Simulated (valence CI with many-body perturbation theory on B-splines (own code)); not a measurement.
## Rn⁴⁺: electric-dipole lines

Calculated by relativistic CI+MBPT: four valence electrons over a frozen Dirac-Fock core [Xe] 4f14 5d10, a basis of 11 s, 11 p, 10 d, 8 f, 5 g, 2 h functions for each j, with the one-electron correlation potential Σ1 (screened to all orders), the two-electron term Σ2, the three-electron term Σ3, Breit, model QED; selected single and double excitations, second order for the rest, scaled by the run's own slope (own B-spline code, finite nucleus).

No measured levels were compared; by estimate levels hold to about 250 cm⁻¹ or 0.2 % of their energy and the worst to 1 %, as in measured heavy ions of charge 2 to 7; those with d or f electrons hold less well. Among the levels kept, up to 280 cm⁻¹ of a level comes from second order outside the variational space, and about a tenth of that is noise between levels of different J, which matters for small intervals. The list stops below the first excitations out of the core.

Lines 51 to 100 of 374 in falling wavelength, among levels below 276310 cm⁻¹, chosen from the strongest by gf and those to the six lowest levels. Wavelengths and rates use the calculated energies, so an error of 400 cm⁻¹ moves a line at 573.4 nm by 2.3 % and its rate by three times that or more. Electric multipoles are in the length gauge, E1 and E2 with the static RPA response of the core. Weak lines are less certain than strong ones. Lines between different terms over intervals too small for the method are left out, as are lines whose strength nearly cancels. The highest levels of a list are the least certain.

Levels are named by their leading jj configuration (3d3/2^4 stands for four electrons in 3d with j = 3/2), which in mixed levels can hold well under half, so a name can repeat and another be missing. Letters in brackets count levels of one name in rising energy.

```
λ vac (nm)                    Upper                       Lower   A (s⁻¹)  log gf  Branch %
     573.4   (6s 6p1/2^2 6d3/2) J=1            (6s 6p3/2^3) J=1  5.82e+02   -5.07       0.0
     567.6   (5f7/2 6s^2 6p3/2) J=2      (6s^2 6p3/2 6d5/2) J=3  3.87e+05   -2.03       0.2
     565.8   (6s^2 6p3/2 6d5/2) J=4      (5f7/2 6s^2 6p1/2) J=3  4.05e+03   -3.76      80.9
     563.8   (5f5/2 6s^2 6p1/2) J=2      (6s^2 6p1/2 6d3/2) J=1  7.78e+06   -0.73       8.7
     559.1   (5f7/2 6s^2 6p3/2) J=3      (6s^2 6p3/2 6d3/2) J=2  1.40e+06   -1.34       2.0
     553.9  (6s^2 6p3/2 7s) J=1 [b]      (6s^2 6p1/2 7p1/2) J=1  3.26e+04   -3.35       0.0
     550.2         (6s 6p3/2^3) J=2      (6s^2 6p1/2 7p1/2) J=1  2.18e+04   -3.31       0.0
     548.0   (5f5/2 6s^2 6p3/2) J=3      (6s^2 6p3/2 6d5/2) J=4  6.03e+04   -2.72       0.1
     545.4   (6s^2 6p1/2 7p1/2) J=1  (6s 6p1/2 6p3/2^2) J=1 [b]  3.14e+05   -2.38       0.0
     532.1   (5f7/2 6s^2 6p3/2) J=3      (6s^2 6p3/2 6d3/2) J=3  1.91e+06   -1.25       2.7
     526.6   (5f5/2 6s^2 6p3/2) J=2      (6s^2 6p3/2 6d3/2) J=1  5.32e+06   -0.96       2.7
     518.1   (5f5/2 6s^2 6p3/2) J=2      (6s^2 6p3/2 6d3/2) J=2  3.44e+06   -1.16       1.7
     516.4   (5f7/2 6s^2 6p3/2) J=2         (6s^2 6p3/2 7s) J=2  8.97e+04   -2.75       0.0
     511.6   (6s^2 6p3/2 6d3/2) J=3      (5f5/2 6s^2 6p1/2) J=2  9.96e+03   -3.56       0.0
     511.1   (5f5/2 6s^2 6p3/2) J=1      (6s^2 6p3/2 6d3/2) J=0  6.84e+06   -1.10       7.8
     495.6   (5f5/2 6s^2 6p1/2) J=3      (6s 6p1/2 6p3/2^2) J=3  6.47e+05   -1.78       1.6
     494.8   (5f5/2 6s^2 6p3/2) J=2      (6s^2 6p3/2 6d3/2) J=3  1.78e+05   -2.49       0.1
     494.0   (5f5/2 6s^2 6p3/2) J=3      (6s^2 6p3/2 6d5/2) J=2  3.73e+06   -1.02       5.4
     492.8   (6s^2 6p3/2 6d5/2) J=2      (5f5/2 6s^2 6p1/2) J=3  3.74e+03   -4.17       0.0
     491.6   (5f7/2 6s^2 6p3/2) J=4      (6s^2 6p3/2 6d5/2) J=4  3.80e+06   -0.91       5.5
     488.9   (6s^2 6p3/2 6d3/2) J=2      (5f5/2 6s^2 6p1/2) J=2  1.38e+04   -3.61       0.0
     481.6   (6s^2 6p3/2 6d3/2) J=1      (5f5/2 6s^2 6p1/2) J=2  1.18e+05   -2.91       0.0
     480.3   (6s^2 6p3/2 6d3/2) J=3      (5f7/2 6s^2 6p1/2) J=4  2.28e+05   -2.26       0.0
     480.1   (5f7/2 6s^2 6p3/2) J=5      (6s^2 6p3/2 6d5/2) J=4  2.33e+07   -0.05     100.0
     467.5   (5f5/2 6s^2 6p3/2) J=1      (6s^2 6p3/2 6d3/2) J=1  6.50e+06   -1.19       7.4
     460.7   (5f5/2 6s^2 6p3/2) J=1      (6s^2 6p3/2 6d3/2) J=2  7.12e+05   -2.17       0.8
     455.9   (5f7/2 6s^2 6p3/2) J=2     (6s^2 6p3/2 7s) J=1 [a]  5.20e+06   -1.09       2.8
     448.7   (6s^2 6p3/2 6d5/2) J=4      (5f5/2 6s^2 6p1/2) J=3  1.33e+02   -5.44       2.7
     444.8   (6s^2 6p3/2 6d3/2) J=3      (5f7/2 6s^2 6p1/2) J=3  3.56e+03   -4.13       0.0
     435.6   (6s^2 6p1/2 7p3/2) J=1      (6s^2 6p3/2 6d5/2) J=2  6.80e+04   -3.24       0.0
     432.2   (6s^2 6p1/2 7p3/2) J=2      (6s^2 6p3/2 6d5/2) J=2  2.45e+04   -3.47       0.0
     427.5   (6s^2 6p3/2 6d3/2) J=2      (5f7/2 6s^2 6p1/2) J=3  9.33e+03   -3.89       0.0
     423.7   (5f7/2 6s^2 6p3/2) J=3      (6s^2 6p3/2 6d5/2) J=4  2.80e+05   -2.28       0.4
     416.6   (6s^2 6p1/2 7p1/2) J=0  (6s 6p1/2 6p3/2^2) J=1 [b]  9.99e+06   -1.58       0.9
     403.4   (5f7/2 6s^2 6p1/2) J=3      (6s 6p1/2 6p3/2^2) J=3  6.11e+05   -1.98       0.8
     399.6   (6s^2 6p1/2 7p1/2) J=1  (6s 6p1/2 6p3/2^2) J=2 [b]  2.80e+06   -1.70       0.2
     390.7   (5f7/2 6s^2 6p3/2) J=3      (6s^2 6p3/2 6d5/2) J=2  1.90e+07   -0.52      27.0
     390.5   (5f5/2 6s^2 6p1/2) J=3      (6s^2 6p1/2 6d3/2) J=2  3.95e+07   -0.20      95.5
     388.3         (6s 6p3/2^3) J=1      (6s^2 6p1/2 7p1/2) J=0  4.05e+05   -2.56       0.0
     378.1   (5f7/2 6s^2 6p1/2) J=4      (6s 6p1/2 6p3/2^2) J=3  2.59e+07   -0.30      87.5
     370.2   (5f5/2 6s^2 6p3/2) J=2      (6s^2 6p3/2 6d5/2) J=2  3.45e+06   -1.45       1.7
     369.1   (6s^2 6p3/2 6d3/2) J=3      (5f5/2 6s^2 6p1/2) J=3  4.84e+04   -3.16       0.0
     367.7   (5f5/2 6s^2 6p3/2) J=4      (6s^2 6p3/2 6d3/2) J=3  8.57e+06   -0.81      38.2
     364.0   (6s^2 6p3/2 7p1/2) J=1            (6s 6p3/2^3) J=2  2.29e+06   -1.87       0.2
     362.4   (6s^2 6p3/2 7p1/2) J=1     (6s^2 6p3/2 7s) J=1 [b]  1.62e+07   -1.02       1.3
     361.2  (6s^2 6p3/2 7s) J=1 [a]      (5f5/2 6s^2 6p1/2) J=2  2.27e+05   -2.87       0.0
     360.7   (5f5/2 6s^2 6p1/2) J=2      (6s 6p1/2 6p3/2^2) J=3  5.46e+05   -2.27       0.6
     357.1   (6s^2 6p3/2 6d3/2) J=2      (5f5/2 6s^2 6p1/2) J=3  1.82e+05   -2.76       0.0
     356.2   (6s^2 6p3/2 7p1/2) J=2            (6s 6p3/2^3) J=2  6.21e+06   -1.23       0.5
     354.6   (6s^2 6p3/2 7p1/2) J=2     (6s^2 6p3/2 7s) J=1 [b]  2.66e+07   -0.60       2.3
```

Run time: the run behind this took 3.7 min of wall time on one thread of Intel Xeon at 2.3 GHz. The host was shared with other jobs.
